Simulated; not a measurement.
Compare A (`BB(C)C`) with its isomer B (`BC(B)C`).

Computed with an electronic-structure code on PBE0-D4/def2-TZVP structures; ΔE is electronic, products minus reactants. CCSD(T)/CBS is the MP2 limit (def2-TZVPP, def2-QZVPP) plus CCSD(T) − MP2 in def2-TZVPP, frozen cores. Functionals use def2-TZVPP.

(1) Which isomer does CCSD(T)/CBS put lower? Give the gap. (Best estimate.)

(2) Give E(B) − E(A) in kJ/mol with PBE-D4, HF/def2-TZVPP, B2PLYP, CCSD(T)/def2-TZVPP, CCSD/def2-TZVPP, LDA (SPW92), CCSD(T)/def2-SVP. (Estimate.)

(3) Does the order hold for the free energy at 298.15 K (harmonic terms from PBE0-D4)? (Estimate.)

Largest T1 diagnostic: 0.011.

Answers

(1) Computed: A, by 28.4 kJ/mol.

(2) Computed: PBE-D4 37.9, HF/def2-TZVPP 28.5, B2PLYP 31.1, CCSD(T)/def2-TZVPP 27.3, CCSD/def2-TZVPP 28.6, LDA (SPW92) 33.7, CCSD(T)/def2-SVP 22.0. None reverses the order clearly.

(3) Computed: Yes: G(B) − G(A) = +25.8 kJ/mol.

From r2SCAN to r2SCAN0 (25 % exact exchange), in def2-TZVPP and without D4, E(B) − E(A) moves by −3.3 kJ/mol. Leaving LDA and LC-ωPBE aside and taking each functional with its dispersion term where it has one, the values, not all of them listed here, spread over 16.3 kJ/mol, from ωB97M-V to B97M-V. LDA lies −5.2 kJ/mol from PBE without D4.

Wall times of runs on species here (12 atoms): PBE-D4/def2-TZVPP single point (2 runs), 2.6 to 3.7 s each; CCSD(T)/def2-SVP single point (2 runs), 3.4 to 5.5 s each; PBE0-D4/def2-TZVP relaxation (2 runs), 22 to 30 s each; CCSD(T)/def2-TZVPP single point (2 runs), 5.7 to 9.4 min each. They ran on 2 threads of Arm Neoverse V1 or Arm Neoverse V2. The hosts were shared with other jobs. The program was a development build.
